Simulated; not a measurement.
Basis-set extrapolation for C2H10BNSi, SMILES `BCN[SiH2]C` (PBE0-D4/def2-TZVP geometry, frozen core). Multiplicity 1, RHF reference.

|  | def2-TZVPP | def2-QZVPP |
| --- | --- | --- |
| HF | -449.702397 | -449.719757 |
| MP2 correlation | -0.791562 | -0.844497 |
| CCSD(T) correlation | -0.885709 | not run |

Energies in hartree. Use E(X) = E(∞) + A·exp(−7.88·√X) for Hartree–Fock and E(X) = E(∞) + B·X^(−2.97) for correlation, with X = 3 and 4, and add CCSD(T) minus MP2 of the smaller set to the MP2 limit.

Q: What is the CCSD(T) energy at the basis-set limit?

A: HF limit: -449.719757 + (-0.017360) × 0.13774 = -449.72215. MP2 limit: -0.844497 + (-0.052935) × 0.74074 = -0.88371. Higher-order term: -0.885709 − (-0.791562) = -0.09415. Total: -450.70001 hartree, 3.05 eV below CCSD(T)/def2-TZVPP.

Wall-clock times of runs on this molecule (15 atoms): PBE0-D4/def2-TZVPP single point, 3.9 s; CCSD(T)/def2-TZVPP single point, 18 min. They ran on 4 threads of Arm Neoverse V1. The hosts were shared, and the program was a development build.
